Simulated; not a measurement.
Reaction (formal exchange of groups at a W–N bond): `[NH]=[W](=[NH])([NH2])[F]` + CH₄ → `[CH3][W](=[NH])(=[NH])[F]` + NH₃

Isolated molecules relaxed with PBE0-D4/def2-TZVP; ΔE leaves out vibrations. CCSD(T)/CBS is the MP2 limit (def2-TZVPP, def2-QZVPP) plus CCSD(T) − MP2 in def2-TZVPP, frozen cores. This one scheme is used for every species. DFT in def2-TZVPP. Elements past krypton have def2 core potentials. For W outer-core shells are correlated without core-valence functions, which leaves a few kJ/mol of doubt a bond. One conformer a species, not always the lowest.

(1) Is it downhill or uphill in electronic energy at CCSD(T)/CBS, and by how much? (Best estimate.)

(2) What do these levels give: revPBE-D4, BHLYP-D4, PBE-QIDH, HF/def2-SVP, CCSD/def2-SVP, SCS-MP2/def2-TZVPP? (Estimate.)

Largest T1 diagnostic among the species: 0.020.

## Answers

(1) Computed: Uphill: ΔE = +0.85 eV.

(2) The calculation gave: revPBE-D4 0.88, BHLYP-D4 0.92, PBE-QIDH 0.87, HF/def2-SVP 0.97, CCSD/def2-SVP 0.92, SCS-MP2/def2-TZVPP 0.87 eV.

In def2-TZVPP, CCSD(T) changes the Hartree–Fock value by −0.08 eV (the triples alone add +0.01 eV) and MP2 changes it by −0.07 eV. At CCSD(T), def2-SVP lies +0.09 eV from the extrapolated value and def2-TZVPP +0.01 eV.

Wall-clock times of runs on species here (4 to 10 atoms): revPBE-D4/def2-TZVPP single point (4 runs), 0.25 to 2.4 s each; CCSD(T)/def2-TZVPP single point (4 runs), 0.55 s to 6 min each. They ran on 2 to 4 threads of AMD EPYC 7R13 or Arm Neoverse V1 (where recorded). Some hosts were shared, and the program was a development build.
